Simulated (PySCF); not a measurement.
CH7AlP2, SMILES [CH3][Al]([PH2])[PH2].

Geometry optimised at TPSSh-D3(BJ)/def2-SVP. The structure was generated by enumeration; whether it is a known compound was not checked. Other conformers were not sampled.

Two levels are set side by side: PBE/def2-TZVP (PySCF) and r2SCAN/def2-TZVP (PySCF). Same geometry, gas phase. Differences are taken from unrounded values.

| quantity | r2SCAN |
|---|---|
| orbital gap (eV) | 4.28 |
| highest occupied level (eV) | -6.01 |
| lowest empty level (eV) | -1.73 |
| dipole moment (D) | 1.70 |
| mean polarisability (bohr³) | 98.4 |

**Question.** What does PBE give, and how far is it from r2SCAN? (The exact figures need the calculation; the answer reports its results.)

**Answer.** 
```csv
quantity,PBE,PBE minus r2SCAN
orbital gap (eV),3.83,-0.45
highest occupied level (eV),-5.78,0.23
lowest empty level (eV),-1.96,-0.22
dipole moment (D),1.60,-0.10
mean polarisability (bohr³),100.9,2.5
```

Rough cost on one machine, each run with all the roots and properties that it gave: r2SCAN against PBE about 3 times.
